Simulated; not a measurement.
Trial structure: SbTe3, start arrangement: zigzag chain, atoms in the order Te-Te-Te-Sb.

```xyz
4

Te    -0.6828     0.0000    -3.5642
Te     0.6828     0.0000    -1.1881
Te    -0.6828     0.0000     1.1881
Sb     0.6828     0.0000     3.5642
```
Charge 0, spin multiplicity 2.

Question: What does the optimisation end at, by PBE0-D3(BJ)/def2-TZVP with def2 ECPs, unrestricted as run?

Answer: After 9 energy evaluations the energy has fallen by 11.5 kcal/mol and the network of the start is kept, and the end is a trans-bent chain Te–Te–Te–Sb. The end point (Cs): not proven a minimum (small imaginary modes left: 13i cm⁻¹).

Final geometry:
Distances (Å): Te1–Te2 2.588, Te2–Te3 2.762, Te3–Sb4 2.703; angles (°): Te1–Te2–Te3 103.7, Te2–Te3–Sb4 97.8.

Another start of this set ends 23.7 kcal/mol lower at this level ([Sb]1[Te][Te][Te]1; C2v). <S²> is 1.70 against 0.75 for a pure state, so the energy is that of a mixture of spin states. Spin–orbit coupling is left out, which matters for heavy atoms. The multiplicity was held at 2; other spin states were not compared, and one may lie lower. Bonds are judged by distance (1.2 times the sum of covalent radii, 1.32 for bridging hydrogen, 1.5 where pieces are held stiffly; atoms across a flat four-ring of two O, N, S or halogen bridges, and doubly bridged s-block atoms, are not joined).
